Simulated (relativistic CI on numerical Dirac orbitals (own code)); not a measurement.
Radial Dirac CI calculation of Ta XLII.

Command:

```sh
python run_levels.py task.json out
```

Input:

```
atom Ta  Z=73  charge=41  electrons=32
nucleus A=181  rms_radius_fm=5.3507
hamiltonian dirac-coulomb  breit=on  qed=on  c_scale=1
orbitals kli  potential=per-configuration
slater_scale 0.5
correlation none
mixing on
grid step=0.0125 r_max=3.5
scf mixing=0.4 start=bare max_iterations=150 tolerance=1e-10 node_fill=0.05
configurations
  [Ar] 3d10 4s2 4p2
  [Ar] 3d10 4s 4p3
end
```

Output:

```
SCF 1: [Ar] 3d10 4s2 4p2
 iter      energy (Ha)   residual   last orbital (Ha)
    1    -14243.386546   1.07e+01   -170.36732
    2    -14439.746495   6.59e+00   -126.39775
    3    -14534.603618   7.71e-01    -71.91155
    4    -14536.303408   5.34e-01    -73.62877
    5    -14537.473468   2.34e-03    -72.25684
    6    -14537.473800   2.05e-04    -72.25482
    7    -14537.473786   8.14e-05    -72.25452
    8    -14537.473781   1.18e-06    -72.25472
    9    -14537.473781   1.11e-06    -72.25471
   10    -14537.473781   1.27e-08    -72.25471
   11    -14537.473781   4.55e-09    -72.25471
   12    -14537.473781   2.05e-12    -72.25471
SCF 2: [Ar] 3d10 4s 4p3
 iter      energy (Ha)   residual   last orbital (Ha)
    1    -14235.734799   1.08e+01   -170.36732
    2    -14433.384031   6.60e+00   -126.31029
    3    -14528.767367   7.70e-01    -71.78551
    4    -14530.497707   5.29e-01    -73.50160
    5    -14531.639969   2.60e-03    -72.12686
    6    -14531.640302   2.98e-04    -72.12322
    7    -14531.640288   8.24e-05    -72.12314
    8    -14531.640284   1.16e-06    -72.12334
    9    -14531.640284   1.04e-06    -72.12334
   10    -14531.640284   1.67e-08    -72.12334
   11    -14531.640284   4.38e-09    -72.12334
   12    -14531.640284   1.81e-12    -72.12334
orbital energies (Ha): 3s -165.5311  3p1/2 -157.4351  3p3/2 -146.9851  3d3/2 -133.6431  3d5/2 -131.3379  4s -79.0952  4p1/2 -75.6374  4p3/2 -72.2547
configuration averages (Ha): Dirac-Coulomb, Breit, QED
  4s2 4p2                     -14537.473781   15.850777   11.123984
  4s 4p3                      -14531.640284   15.862213   11.081072
levels: no., configuration, term, J, E (cm-1), weight
   1 4s2 4p2                3P   0                0.0  0.69
   2 4s2 4p2                3P   1           704415.5  1.00
   3 4s2 4p2                1D   2           723283.1  0.65
   4 4s2 4p2                3P   2          1443667.1  0.65
   5 4s 4p3                 3P*  2          1481213.9  0.48
   6 4s2 4p2                1S   0          1483538.6  0.69
   7 4s 4p3                 3D*  1          1552752.1  0.33
   8 4s 4p3                 5S*  2          2162795.5  0.49
   9 4s 4p3                 3D*  3          2208291.0  1.00
  10 4s 4p3                 3P*  0          2237701.9  1.00
  11 4s 4p3                 3P*  1          2269566.3  0.37
  12 4s 4p3                 3S*  1          2277627.8  0.31
  13 4s 4p3                 1D*  2          2283059.5  0.74
  14 4s 4p3                 3P*  2          2947049.1  0.51
lowest total energy -14514.882694 Ha
end: converged
```

Against the reference input this run has: Slater scale 0.5, start potential bare, SCF tolerance 1e-10. The reference run ends at -14514.849058 Ha with Breit and QED terms.
